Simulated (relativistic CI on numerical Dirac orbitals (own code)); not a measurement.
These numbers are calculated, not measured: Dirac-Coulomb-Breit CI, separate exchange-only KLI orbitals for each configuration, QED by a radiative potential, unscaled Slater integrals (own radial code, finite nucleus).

Configurations in the expansion (outside the closed core [Ar] 3d10): 4s2 4p6 4d10, 4s2 4p6 4d9 4f, 4s2 4p5 4d10 4f, 4s 4p6 4d10 4f, 4s2 4p6 4d9 5s, 4s2 4p6 4d9 5p, 4s2 4p6 4d9 5d, 4s2 4p5 4d10 5s, 4s2 4p6 4d9 5f, 4s2 4p5 4d10 5p, 4s2 4p6 4d9 5g, 4s2 4p6 4d9 6s, 4s2 4p5 4d10 5d, 4s 4p6 4d10 5s, 4s2 4p6 4d9 6p, 4s2 4p5 4d10 5f, 4s2 4p6 4d9 6d, 4p6 4d10 4f2, 4p6 4d9 4f3, 4p5 4d10 4f3, 4p6 4d9 4f2 5s, 4p6 4d9 4f2 5p, 4p6 4d9 4f2 5d. Double excitations out of closed p, d and f shells are left out; levels of such configurations are missing from the list, as are those of other unlisted configurations, and high levels can miss mixing partners. These lack a partner that the ground configuration has and come out too high: 4s2 4p5 4d10 5s, 4s2 4p6 4d9 5f, 4s2 4p5 4d10 5p, 4s2 4p6 4d9 5g, 4s2 4p6 4d9 6s.

At this charge energies of transitions that change n are usually good to better than 1 %, and those within a shell (Δn = 0) to a few per cent.

Outline of the computed level scheme of Sg LXI. Lowest level of each configuration: 4s2 4p6 4d10 1S_0 at 0.00 eV; 4s2 4p6 4d9 4f 3P°_0 at 347.11 eV; 4s2 4p5 4d10 4f 3D_1 at 797.99 eV; 4s2 4p6 4d9 5s 3D_3 at 1099.29 eV; 4s2 4p6 4d9 5p 3P°_2 at 1200.80 eV.

Some strong electric-dipole decays among the lowest 45 levels: 4s2 4p5 4d10 4f 3G_3 → 4s2 4p6 4d9 4f 3H°_4 (2.3e+13 s⁻¹); 4s2 4p5 4d10 4f 3G_4 → 4s2 4p6 4d9 4f 3H°_5 (2.2e+13 s⁻¹); 4s2 4p6 4d9 5p 1P°_1 → 4s2 4p6 4d10 1S_0 (2.0e+13 s⁻¹); 4s2 4p6 4d9 5p 3D°_1 → 4s2 4p6 4d10 1S_0 (1.5e+13 s⁻¹); 4s2 4p5 4d10 4f 3F_2 → 4s2 4p6 4d9 4f 3F°_2 (1.4e+13 s⁻¹); 4s2 4p5 4d10 4f 3D_3 → 4s2 4p6 4d9 4f 3F°_3 (1.3e+13 s⁻¹); 4s2 4p6 4d9 4f 1P°_1 → 4s2 4p6 4d10 1S_0 (1.2e+13 s⁻¹); 4s2 4p5 4d10 4f 3D_3 → 4s2 4p6 4d9 4f 3P°_2 (1.2e+13 s⁻¹).

LS names give the leading component of a level, which can be under half, so a name can repeat, a term be missing and a line seem to break the LS rules.

Cost: the calculation behind this took 3.7 s on one thread of Arm Neoverse V2. The host was shared, so the time is rough.
